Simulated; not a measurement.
**Counterpoise correction, worked out**

The pair of Cl⁻ (SMILES [Cl-], atom 1) and C₃H₆ (SMILES C1CC1, atoms 2–10), both closed shells, in one local arrangement (a lower one may exist), relaxed at PBE0-D4/def2-TZVPD:

```
10
angstrom
Cl 2.1314 -0.4007 -2.2633
C 0.3682 0.3642 0.7800
C -0.6899 0.5760 -0.2583
C -0.4092 -0.8028 0.2543
H 1.3919 0.4438 0.4320
H 0.1708 0.7005 1.7931
H -0.3315 0.7882 -1.2592
H -1.6155 1.0580 0.0403
H -1.1414 -1.2695 0.9057
H 0.1252 -1.4577 -0.4246
```

Computed with an electronic-structure code (basis: def2-TZVPPD); correlated methods freeze the cores.

MP2 total energies in eV:

| system | geometry | basis functions | energy |
| --- | --- | --- | --- |
| pair | pair | all | -15711.90277 |
| Cl⁻ | as in the pair | all (partner as ghosts) | -12510.97122 |
| C₃H₆ | as in the pair | all (partner as ghosts) | -3200.63207 |
| Cl⁻ | as in the pair | its own | -12510.93813 |
| C₃H₆ | as in the pair | its own | -3200.62929 |
| Cl⁻ | free (PBE0-D4 minimum) | its own | -12510.93813 |
| C₃H₆ | free (PBE0-D4 minimum) | its own | -3200.64521 |

(1) Work out the interaction energy with and without the counterpoise correction, the superposition error, and the binding energy from the relaxed fragments.

T1 diagnostic: at most 0.009.

## Answers

(1) Without correction: -15711.90277 − (-12510.93813) − (-3200.62929) = -0.33535 eV.
With correction (each fragment in the whole basis): -15711.90277 − (-12510.97122) − (-3200.63207) = -0.29948 eV = -6.91 kcal/mol.
The superposition error is the difference, 0.03587 eV, 11 % of the uncorrected value: each fragment borrows its partner's functions.
Deformation from the free shapes: 0.00000 eV for Cl⁻ and 0.01592 eV for C₃H₆.
Binding energy from relaxed fragments: -0.29948 + 0.00000 + 0.01592 = -0.28356 eV = -6.54 kcal/mol (electronic, without zero-point energy; negative means bound). For comparison, the corrected interaction energy by CCSD(T) at an estimated basis limit (MP2 extrapolated from triple and quadruple zeta, plus CCSD(T) − MP2 in triple zeta) is -0.314 eV.

For scale, one of the runs: CCSD(T)/def2-TZVPPD, 264 basis functions, launched by `dft run in.yaml --threads 4 --pin off --events-out ev --progress --plain --max-ram 9574MiB`. Time: 2.6 min of wall clock on 4 CPU threads of an Arm Neoverse V1; the host was shared. Peak host memory: 6.5 GiB.
